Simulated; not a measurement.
Ionisation ladder of rubidium, from Rb I to Rb XXII. Each ion is in the ground configuration listed by NIST, and IE = E(next ion) - E(this ion). Method: scalar-relativistic Kohn-Sham, PBE, spin-polarised, spherical densities, finite nucleus; open shells are filled with parallel spins first (spin-orbit coupling, left out, can overturn this in heavy ions); Fermi nuclear charge, rms radius 4.2036 fm; computed with a radial shooting solver on a logarithmic mesh with Libxc functionals.

species       configuration  E (hartree)  IE, Delta-SCF (eV)  <r> HOMO (bohr)  IE, NIST (eV)       kind  error (eV)
Rb I               [Kr] 5s1  -2981.17407               4.290             5.17          4.177       exp.      +0.113
Rb II                  [Kr]  -2981.01640              27.360             1.71         27.290       exp.      +0.071
Rb III    [Ar] 3d10 4s2 4p5  -2980.01092              39.278             1.64         39.247  semi-emp.      +0.031
Rb IV     [Ar] 3d10 4s2 4p4  -2978.56749              51.733             1.58           52.2  semi-emp.      -0.467
Rb V      [Ar] 3d10 4s2 4p3  -2976.66635              69.146             1.51           68.4     theory      +0.706
Rb VI     [Ar] 3d10 4s2 4p2  -2974.12527              83.541             1.46             83     theory      +0.641
Rb VII    [Ar] 3d10 4s2 4p1  -2971.05522              98.191             1.42          98.67  semi-emp.      -0.479
Rb VIII       [Ar] 3d10 4s2  -2967.44678              133.60             1.28          132.8  semi-emp.        +0.8
Rb IX         [Ar] 3d10 4s1  -2962.53722              152.27             1.25         150.63       exp.        +1.6
Rb X              [Ar] 3d10  -2956.94127              277.01            0.511          277.1       exp.        -0.1
Rb XI              [Ar] 3d9  -2946.76130              316.62            0.498            313     theory        +3.5
Rb XII             [Ar] 3d8  -2935.12571              357.80            0.486            356     theory        +1.8
Rb XIII            [Ar] 3d7  -2921.97670              400.46            0.474            400     theory        +0.5
Rb XIV             [Ar] 3d6  -2907.26022              444.46            0.464            443     theory        +1.5
Rb XV              [Ar] 3d5  -2890.92652              503.62            0.449            502     theory        +1.6
Rb XVI             [Ar] 3d4  -2872.41886              552.15            0.440            550     theory        +2.2
Rb XVII            [Ar] 3d3  -2852.12771              602.07            0.431            601     theory        +1.1
Rb XVIII           [Ar] 3d2  -2830.00216              653.28            0.422            654     theory        -0.7
Rb XIX             [Ar] 3d1  -2805.99451              705.68            0.415            706     theory        -0.3
Rb XX                  [Ar]  -2780.06119              862.27            0.448            857  semi-emp.        +5.3
Rb XXI         [Ne] 3s2 3p5  -2748.37319              910.85            0.443            905  semi-emp.        +5.5
Rb XXII        [Ne] 3s2 3p4  -2714.90014              959.08            0.438            959  semi-emp.        +0.2

Reference values: NIST Atomic Spectra Database (exp. = measured, semi-emp. = semi-empirical, theory = theoretical value adopted there). Errors are taken from the NIST values before rounding. The ionisation energy per charge of the ion left behind rises most, in proportion, at Rb II ([Kr]), from 4.290 to 13.680 eV. Against the entries that are not theoretical the mean signed error is +0.4 % and the largest +2.7 %. Open shells are spherical and high-spin; term and fine-structure splittings are not resolved.

Cost: 23 timed runs behind this took 0.13 to 0.25 s of wall time each (median 0.16 s), on one thread (processor not recorded).
